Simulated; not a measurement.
The numbers below are computed, except where a source is named.
Species: La+. Configuration: [Xe] 5d2. Level of theory: scalar-relativistic Kohn-Sham, PBEsol, spin-polarised, spherical densities, point nucleus; open shells are filled with parallel spins first (spin-orbit coupling, left out, can overturn this in heavy ions) (a radial shooting solver on a logarithmic mesh with Libxc functionals).

Unscreened Slater integrals over Kohn-Sham orbitals (cm^-1). They are taken over the spin-up orbitals.

integral    value
F0(5d,5d)   69603
F2(5d,5d)   35759
F4(5d,5d)   23422
F0(5d,5p)   82479
F2(5d,5p)   38139
G1(5d,5p)   43207
G3(5d,5p)   26564
F0(5d,5s)   85340
G2(5d,5s)   26198
F0(5d,4d)   92038
F2(5d,4d)   16418
F4(5d,4d)  6601.7
G0(5d,4d)  3425.0
G2(5d,4d)  4085.2
G4(5d,4d)  3355.7
F0(5p,5p)  108380
F2(5p,5p)   58326
F0(5p,5s)  116000
G1(5p,5s)   77422
F0(5p,4d)  135650
F2(5p,4d)   38579
G1(5p,4d)   11017
G3(5p,4d)   10667
F0(5s,5s)  125960
F0(5s,4d)  154000
G2(5s,4d)   17227
F0(4d,4d)  257470
F2(4d,4d)  131080
F4(4d,4d)   87620

Derived for the open shells (J is the average intra-shell exchange parameter used in DFT+U). 5d: Racah B = F2/49 - 5 F4/441 = 464.2 cm^-1, C = 35 F4/441 = 1859 cm^-1, C/B = 4.00, F4/F2 = 0.655, J = (F2 + F4)/14 = 4227 cm^-1.

Cost: the calculation behind this took 0.32 s of wall time on one thread (processor not recorded).
